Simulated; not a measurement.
Reactions of `C#[C][GeH]([CH3])[F]`.

Gas-phase electronic energies from the program, PBE0-D4/def2-TZVP geometries. CCSD(T)/CBS is the MP2 limit (def2-TZVPP, def2-QZVPP) plus CCSD(T) − MP2 in def2-TZVPP, frozen cores. This one scheme is used for every species, atoms too. Functionals use def2-TZVPP. Open shells (•) are unrestricted, without spin–orbit coupling. Spin–orbit coupling would lower the free atoms: a little for Cl. Elements past krypton have def2 core potentials. Bonds to Ga, Ge, Sn, Te are less sure, by a few kJ/mol each and by 10 to 20 or more in all where they break to atoms, as the def2 sets lack core-valence functions. Scalar relativity is left out up to krypton. Each species was taken in one conformer, which may not be the lowest.

```tsv
reaction	CCSD(T)/CBS(def2) (kJ/mol)
`C#[C][GeH]([CH3])[F]` → `C#[C][Ge]([CH3])[F]`• + H•	386
`C#[C][GeH]([CH3])[F]` + `[SiH3]`• → `C#[C][Ge]([CH3])[F]`• + SiH₄	?
`C#[C][GeH]([CH3])[F]` + `[F][Sn]([F])([F])[SH]` → `C[S][Sn]([F])([F])[F]` + `C#[C][GeH2][F]`	?
`C#[C][GeH]([CH3])[F]` + `ClC[TeH]` → `[CH3][GeH]([F])[Cl]` + `C#CC[TeH]`	?
`C#[C][GeH]([CH3])[F]` + `CC(O)F` → `C#COC(C)F` + `[CH3][GeH2][F]`	133
`C#[C][GeH]([CH3])[F]` + `CC=N` → `C#C/N=C\C` + `[CH3][GeH2][F]`	68
`C#[C][GeH]([CH3])[F]` + H–F → `[CH3][GeH]([F])[F]` + `C#C`	-51
`C#[C][GeH]([CH3])[F]` + `[OH][Ga]([SH])[SH]` → `C[O][Ga]([SH])[SH]` + `C#[C][GeH2][F]`	104
`C#[C][GeH]([CH3])[F]` + Cl• → `C#[C][Ge]([CH3])[F]`• + HCl	-64
```

Question: Fill in the missing values. (Best estimate.)

Answer: the program gave: `C#[C][GeH]([CH3])[F]` + `[SiH3]`• → `C#[C][Ge]([CH3])[F]`• + SiH₄: -20.6 kJ/mol; `C#[C][GeH]([CH3])[F]` + `[F][Sn]([F])([F])[SH]` → `C[S][Sn]([F])([F])[F]` + `C#[C][GeH2][F]`: +55.2 kJ/mol; `C#[C][GeH]([CH3])[F]` + `ClC[TeH]` → `[CH3][GeH]([F])[Cl]` + `C#CC[TeH]`: -115.1 kJ/mol.

Largest T1 diagnostic: 0.017, for `C#[C][Ge]([CH3])[F]`•.

Wall-clock times of runs on species here (2 to 11 atoms): PBE0-D4/def2-TZVPP single point (21 runs), 0.15 to 10 s each on 2 to 4 threads; PBE0-D4/def2-TZVP vibrational analysis (19 runs), 1.2 s to 3.9 min each on 2 to 4 threads, plus one NVIDIA H100 GPU for one of the runs. They ran on various AMD EPYC, Arm Neoverse and Intel Xeon processors (where recorded). Some hosts and some GPUs were shared, and the program was a development build.
